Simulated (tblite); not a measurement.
Start geometry of `[CH2]C(=C)c1ccccn1` [radical] from a force field or distance geometry (Å):
```
atom  x, y, z in Å
C1    -2.484    0.732   -0.056
C2    -1.543   -0.385    0.078
C3    -2.016   -1.625    0.051
C4    -0.107   -0.132    0.258
C5     0.407    1.133    0.316
C6     1.767    1.325    0.477
C7     2.552    0.214    0.597
C8     2.016   -1.061    0.559
N9     0.675   -1.251    0.388
H10   -2.565    1.402    0.808
H11   -2.413    1.249   -1.032
H12   -1.417   -2.510    0.144
H13   -3.104   -1.792   -0.076
H14   -0.248    1.986    0.205
H15    2.212    2.319    0.520
H16    3.611    0.354    0.746
H17    2.650   -1.946    0.656
```

Problem. What comes out of this run: GFN2-xTB geometry optimisation, gas phase in tblite 0.8.0?

Solution. 
```
atom  x, y, z in Å
C1    -2.4378    0.7027    0.3314
C2    -1.5390   -0.3024    0.0432
C3    -1.9298   -1.5296   -0.4504
C4    -0.0924   -0.0847    0.2776
C5     0.5050    1.1616    0.0886
C6     1.8616    1.2952    0.3256
C7     2.5817    0.1877    0.7456
C8     1.9001   -1.0113    0.8903
N9     0.6088   -1.1474    0.6613
H10   -2.1306    1.6395    0.7576
H11   -3.4907    0.5527    0.1740
H12   -1.2029   -2.2962   -0.6399
H13   -2.9654   -1.7442   -0.6441
H14   -0.0788    2.0012   -0.2556
H15    2.3506    2.2485    0.1819
H16    3.6397    0.2505    0.9477
H17    2.4128   -1.9119    1.2049
```

The energy falls by 101.8 kJ/mol over 120 L-BFGS steps, the largest force on an atom goes from 2.48 to 0.005 eV/Å, and the atoms move by 0.590 Å rms after alignment. The bond that changes most is C1–C2 (ends: carbon bonded to C and 2 H; carbon bonded to 3 C), which shortens by 0.088 Å. Bonds longer at the end by more than 0.005 Å: 4 of 17; shorter: 8. Among the angles that change most is C2–C1–H11, from 113.3° to 120.4°. Among the dihedrals that turn most is H11–C1–C2–C3, from -108° to 0°. Rotational constants go from 3749, 1317, 981.1 to 3835, 1290, 1005 MHz. The orientation of the end geometry is arbitrary; only internal coordinates are fixed.

Time: 0.67 s. Hardware: one thread, Arm Neoverse V2 (aarch64), shared host.

Its GFN2-xTB frequencies are all real (lowest 62 cm⁻¹).

One conformer stands for the species.

The numbers are calculated, not measured.
